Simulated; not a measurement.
Results of a calculation; reference values are marked as such.
Species: Tb2+. Configuration: [Xe] 4f9 (the NIST ground configuration).

Level of theory: Dirac Kohn-Sham, LDA (Slater exchange, Perdew-Wang correlation), spin-unpolarised, spherical densities, finite nucleus; open shells fill j = l - 1/2 first; Fermi nuclear charge, rms radius 5.06 fm (a radial shooting solver on a logarithmic mesh with Libxc functionals).

Energy parts (eV):
part                      energy
total                 -318634.52
kinetic                348333.74
electron-nucleus      -783691.77
Hartree                123502.49
exchange-correlation    -6778.99

Orbitals (lengths in bohr, moments of r in powers of bohr; r(max) is where P^2 peaks):
orbital  occ.  eigenvalue (eV)      <r^2>   r(max)
1s1/2       2        -51760.85  0.0006326  0.01365
2s1/2       2        -8588.583   0.009842  0.07773
2p1/2       2        -8166.429   0.007129  0.05860
2p3/2       4        -7420.725   0.008359  0.06453
3s1/2       2        -1914.755    0.06553   0.2202
3p1/2       2        -1730.569    0.06089   0.2074
3p3/2       4        -1576.696    0.06792   0.2199
3d3/2       4        -1257.881    0.05399   0.1742
3d5/2       6        -1224.273    0.05595   0.1778
4s1/2       2        -389.6058     0.3318   0.5053
4p1/2       2        -317.4430     0.3484   0.5088
4p3/2       4        -283.0262     0.3877   0.5357
4d3/2       4        -163.9118     0.4442   0.5421
4d5/2       6        -157.6991     0.4598   0.5508
5s1/2       2         -61.5194      1.979    1.182
5p1/2       2         -42.0218      2.532    1.292
5p3/2       4         -37.5553      2.886    1.375
4f5/2       6         -17.4149      1.062   0.5525
4f7/2       3         -16.6269      1.110   0.5579
6s1/2       0         -14.3245      12.80    3.044
5d3/2       0         -13.9392      6.885    1.933
5d5/2       0         -13.6126      7.170    1.977
6p1/2       0         -10.3381      18.36    3.612
6p3/2       0          -9.7328      20.35    3.820
5f5/2       0          -3.8362      61.48    6.337
5f7/2       0          -3.8299      61.84    6.361

The highest occupied level is 4f7/2 at -16.627 eV. The electron density at the nucleus is 6.839e+05 e/bohr^3. Summed over all electrons, <r^2> = 38.86 bohr^2, which gives a Langevin (diamagnetic) susceptibility term of -30.8 x 10^-6 cm^3/mol. The density falls to 0.001 e/bohr^3 at r = 3.43 bohr.

Run time: the calculation behind this took 0.23 s of wall time on one thread of Arm Neoverse N1. The host was shared with other jobs.
